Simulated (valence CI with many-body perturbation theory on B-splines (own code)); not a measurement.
**E1 line list for Cn9+**

Method: configuration interaction combined with many-body perturbation theory (CI+MBPT): three valence electrons over a frozen Dirac-Fock core [Rn] 5f14, a basis of 7 s, 7 p, 8 d, 6 f, 4 g, 1 h functions for each j, with the one-electron correlation potential Σ1 (screened to all orders), the two-electron term Σ2, the three-electron term Σ3, Breit, model QED; selected single and double excitations, second order for the rest, scaled by the run's own slope (own B-spline code, finite nucleus).

No measured spectrum was set against this ion. As an estimate, terms of the open shell hold to 2 to 4 % of their energy, and close levels can change places. Excitations out of the core, of the other parity, are not computed and may begin above about 38.9 eV (a cautious bound); beyond it only levels of the ground parity were kept, without lifetimes. The start configuration was taken from a lighter ion of the sequence.

Lines 101 to 150 of 259 in falling wavelength, among levels below 313580 cm⁻¹, chosen from the strongest by gf and those to the six lowest levels. Wavelengths and rates use the calculated energies, so an error of 2000 cm⁻¹ moves a line at 79.18 nm by 1.6 % and its rate by three times that or more. Electric multipoles are in the length gauge, E1 and E2 with the static RPA response of the core. Weak lines are less certain than strong ones. Lines between different terms over intervals too small for the method are left out, as are lines whose strength nearly cancels. The highest levels of a list are the least certain.

Levels are named by their leading jj configuration (3d3/2^4 stands for four electrons in 3d with j = 3/2), which in mixed levels can hold well under half, so a name can repeat and another be missing. Letters in brackets count levels of one name in rising energy.

```tsv
λ vac (nm)	Upper	Lower	A (s⁻¹)	log gf	Branch %
79.18	(6d3/2 6d5/2 7p1/2) J=3/2 [b]	(6d3/2 6d5/2 7s) J=5/2 [a]	2.61e+08	-1.01	1.5
78.75	(6d3/2 6d5/2 7p1/2) J=5/2 [b]	(6d3/2 6d5/2 7s) J=7/2 [a]	3.71e+08	-0.68	2.0
78.74	(6d3/2^2 7p1/2) J=3/2	(6d5/2^3) J=3/2	1.19e+07	-2.35	0.1
76.44	(6d3/2 6d5/2 7p1/2) J=7/2 [b]	(6d3/2 6d5/2 7s) J=7/2 [a]	2.90e+06	-2.69	0.0
74.58	(6d3/2^2 7p1/2) J=1/2	(6d3/2^2 7s) J=3/2	3.03e+07	-2.30	0.2
73.48	(6d3/2 6d5/2 7p1/2) J=3/2 [a]	(6d3/2^2 7s) J=1/2	4.92e+07	-1.80	0.4
72.87	(6d3/2^2 7p1/2) J=5/2	(6d3/2 6d5/2^2) J=3/2 [b]	1.09e+06	-3.28	0.0
72.25	(6d3/2 6d5/2 7p1/2) J=1/2	(6d3/2^2 7s) J=1/2	4.13e+07	-2.19	0.3
70.69	(6d3/2^2 7p1/2) J=1/2	(6d5/2^3) J=3/2	2.99e+06	-3.35	0.0
68.73	(6d3/2 6d5/2 7p1/2) J=7/2 [a]	(6d3/2^2 7s) J=5/2	2.60e+08	-0.83	2.8
68.56	(6d3/2 6d5/2 7p1/2) J=3/2 [b]	(6d3/2^2 7s) J=1/2	1.12e+08	-1.50	0.6
68.29	(6d3/2 6d5/2 7p1/2) J=5/2 [a]	(6d3/2^2 7s) J=5/2	7.90e+07	-1.48	0.6
67.78	(6d3/2^2 7p1/2) J=3/2	(6d3/2 6d5/2^2) J=3/2 [b]	4.73e+06	-2.88	0.0
66.92	(6d3/2 6d5/2 7p1/2) J=7/2 [a]	(6d5/2^3) J=5/2	8.47e+06	-2.34	0.1
66.51	(6d3/2 6d5/2 7p1/2) J=5/2 [a]	(6d5/2^3) J=5/2	2.67e+06	-2.97	0.0
65.61	(6d3/2^2 7p1/2) J=5/2	(6d3/2 6d5/2^2) J=7/2 [b]	3.01e+04	-4.93	0.0
65.48	(6d3/2 6d5/2 7p1/2) J=5/2 [a]	(6d3/2^2 7s) J=3/2	2.25e+06	-3.06	0.0
65.17	(6d3/2 6d5/2 7p1/2) J=3/2 [a]	(6d3/2^2 7s) J=5/2	2.20e+07	-2.25	0.2
64.63	(6d3/2^2 7p1/2) J=5/2	(6d3/2 6d5/2^2) J=5/2 [b]	7.23e+07	-1.57	1.6
63.54	(6d3/2 6d5/2 7p1/2) J=3/2 [a]	(6d5/2^3) J=5/2	3.93e+07	-2.02	0.3
63.03	(6d3/2 6d5/2 7p1/2) J=5/2 [b]	(6d3/2^2 7s) J=5/2	3.65e+07	-1.89	0.2
62.60	(6d3/2 6d5/2 7p1/2) J=3/2 [a]	(6d3/2^2 7s) J=3/2	1.55e+07	-2.44	0.1
62.54	(6d3/2^2 7p1/2) J=5/2	(6d3/2 6d5/2^2) J=5/2 [a]	6.88e+05	-3.62	0.0
62.46	(6d3/2 6d5/2 7p1/2) J=5/2 [a]	(6d5/2^3) J=3/2	5.03e+06	-2.75	0.0
61.73	(6d3/2^2 7p1/2) J=1/2	(6d3/2 6d5/2^2) J=3/2 [b]	9.73e+06	-2.95	0.1
61.71	(6d3/2 6d5/2 7p1/2) J=1/2	(6d3/2^2 7s) J=3/2	1.41e+07	-2.79	0.1
61.54	(6d3/2 6d5/2 7p1/2) J=7/2 [b]	(6d3/2^2 7s) J=5/2	1.86e+07	-2.07	0.1
61.50	(6d3/2 6d5/2 7p1/2) J=5/2 [b]	(6d5/2^3) J=5/2	6.14e+06	-2.68	0.0
61.27	(6d3/2 6d5/2 7p1/2) J=3/2 [b]	(6d3/2^2 7s) J=5/2	4.10e+05	-4.04	0.0
60.62	(6d3/2 6d5/2 7p1/2) J=5/2 [b]	(6d3/2^2 7s) J=3/2	5.61e+07	-1.73	0.3
60.60	(6d3/2^2 7p1/2) J=3/2	(6d3/2 6d5/2^2) J=5/2 [b]	1.17e+08	-1.59	0.7
60.32	(6d3/2^2 7p1/2) J=5/2	(6d3/2 6d5/2^2) J=3/2 [a]	3.34e+07	-1.96	0.8
60.09	(6d3/2 6d5/2 7p1/2) J=7/2 [b]	(6d5/2^3) J=5/2	1.35e+07	-2.23	0.1
59.84	(6d3/2 6d5/2 7p1/2) J=3/2 [a]	(6d5/2^3) J=3/2	2.40e+05	-4.29	0.0
59.83	(6d3/2 6d5/2 7p1/2) J=3/2 [b]	(6d5/2^3) J=5/2	4.42e+07	-2.02	0.2
59.02	(6d3/2 6d5/2 7p1/2) J=1/2	(6d5/2^3) J=3/2	5.20e+07	-2.26	0.4
59.00	(6d3/2 6d5/2 7p1/2) J=3/2 [b]	(6d3/2^2 7s) J=3/2	9.39e+06	-2.71	0.1
58.76	(6d3/2^2 7p1/2) J=3/2	(6d3/2 6d5/2^2) J=5/2 [a]	4.56e+05	-4.02	0.0
58.10	(6d3/2 6d5/2 7p1/2) J=7/2 [a]	(6d5/2^3) J=9/2	2.04e+06	-3.08	0.0
58.03	(6d3/2 6d5/2 7p1/2) J=5/2 [b]	(6d5/2^3) J=3/2	1.67e+07	-2.30	0.1
57.54	(6d3/2^2 7p1/2) J=5/2	(6d3/2 6d5/2^2) J=7/2 [a]	1.33e+06	-3.40	0.0
57.13	(6d3/2^2 7p1/2) J=3/2	(6d3/2 6d5/2^2) J=1/2	3.06e+06	-3.22	0.0
56.53	(6d3/2 6d5/2 7p1/2) J=3/2 [b]	(6d5/2^3) J=3/2	2.30e+07	-2.35	0.1
55.36	(6d3/2 6d5/2 7p1/2) J=5/2 [a]	(6d3/2 6d5/2^2) J=3/2 [b]	1.07e+07	-2.53	0.1
54.28	(6d3/2^2 7p1/2) J=5/2	(6d3/2^2 6d5/2) J=5/2 [b]	2.41e+07	-2.19	0.5
54.21	(6d3/2 6d5/2 7p1/2) J=9/2	(6d5/2^3) J=9/2	4.54e+07	-1.70	0.4
53.29	(6d3/2 6d5/2 7p1/2) J=3/2 [a]	(6d3/2 6d5/2^2) J=3/2 [b]	1.78e+05	-4.52	0.0
52.88	(6d3/2 6d5/2 7p1/2) J=7/2 [b]	(6d5/2^3) J=9/2	2.36e+07	-2.10	0.1
52.77	(6d3/2^2 7p1/2) J=1/2	(6d3/2 6d5/2^2) J=1/2	1.36e+08	-1.94	0.9
52.64	(6d3/2 6d5/2 7p1/2) J=1/2	(6d3/2 6d5/2^2) J=3/2 [b]	7.23e+07	-2.22	0.5
```

(1) How does gf follow from A for the line at 78.74 nm?

Results:

(1) gf = 1.4992 × (2J+1)_upper × A / σ², with σ = 126998 cm⁻¹ and 2J+1 = 4: gf = 0.00442.

Cost: the calculation behind this took 1.9 min of wall time on one thread of Intel Xeon at 2.3 GHz. The host was shared with other jobs.
